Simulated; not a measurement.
Values are calculated unless marked as measured or tabulated.
Species: a nucleus of charge 97.8 with 98 electrons. Configuration: [Rn] 5f10 7s2. Level of theory: scalar-relativistic Kohn-Sham, r2SCAN, spin-unpolarised, spherical densities, finite nucleus; meta-GGA in the generalised Kohn-Sham scheme; Fermi nuclear charge, rms radius 5.84 fm (estimated from 0.836 A^(1/3) + 0.57 fm) (a radial shooting solver on a logarithmic mesh with Libxc functionals).

Radial electron density D(r) = 4 pi r^2 rho(r):

```
   r/bohr * D(r) (the largest magnitude, 195, reaches the edge; | marks zero)
 0.003051 |                          *
 0.004202 |                                 *
 0.005833 |                                      *
 0.008033 |                                        *
  0.01115 |                                     *
  0.01536 |                                  *
  0.02115 |                                      *
  0.02936 |                                                 *
  0.04043 |                                                      *
  0.05612 |                                              *
  0.07729 |                                            *
   0.1073 |                                                     *
   0.1478 |                                          *
   0.2051 |                                  *
   0.2825 |                                      *
   0.3921 |                     *
     0.54 |             *
   0.7496 |           *
    1.032 |      *
    1.433 |   *
    1.973 | *
     2.74 *
    3.773 *
    5.237 *
    7.212 *
    10.01 *
    13.79 *
```

D(r) has 4 maxima, at r = 0.00753, 0.0385, 0.109, 0.265 bohr, and minima at 0.0156, 0.0685, 0.191 bohr, inside which lie 1.82, 10.79, 30.27 electrons.

Cost: the calculation behind this needed 0.16 s of wall time on one thread (processor not recorded).
